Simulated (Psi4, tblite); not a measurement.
Approach curve of the dimer C5H5N ··· H6Si2 (SMILES c1ccncc1 and [SiH3][SiH3]). Monomers: optimised at B3LYP-D3(BJ) (def2-TZVP), held rigid. Orientation: lowest of the rigid-body minima from ten starts at GFN2-xTB. Only R, the distance of the centres of mass, is varied, so the lowest point isn't the relaxed dimer. The table gives interaction energies.

```json
[
 {"R / Å": "3.62", "A": "2.12", "B": "5.83"},
 {"R / Å": "3.82", "A": "-1.26", "B": "1.19"},
 {"R / Å": "4.06", "A": "-2.83", "B": "-1.67"},
 {"R / Å": "4.25", "A": "-3.08", "B": "-2.63"},
 {"R / Å": "4.44", "A": "-2.94", "B": "-2.92"},
 {"R / Å": "4.68", "A": "-2.56", "B": "-2.77"},
 {"R / Å": "4.94", "A": "-2.08", "B": "-2.35"},
 {"R / Å": "5.23", "A": "-1.59", "B": "-1.82"},
 {"R / Å": "5.75", "A": "-0.97", "B": "-1.07"},
 {"R / Å": "6.47", "A": "-0.48", "B": "-0.51"},
 {"R / Å": "7.48", "A": "-0.19", "B": "-0.20"},
 {"R / Å": "8.72", "A": "-0.07", "B": "-0.08"}
]
```

Energies in kcal/mol.

### Question
Assign the columns to these levels of theory: tblite with GFN2-xTB; Psi4 with SAPT0/jun-cc-pVDZ, frozen core.

### Answer
A is GFN2-xTB; B is SAPT0/jun-cc-pVDZ.
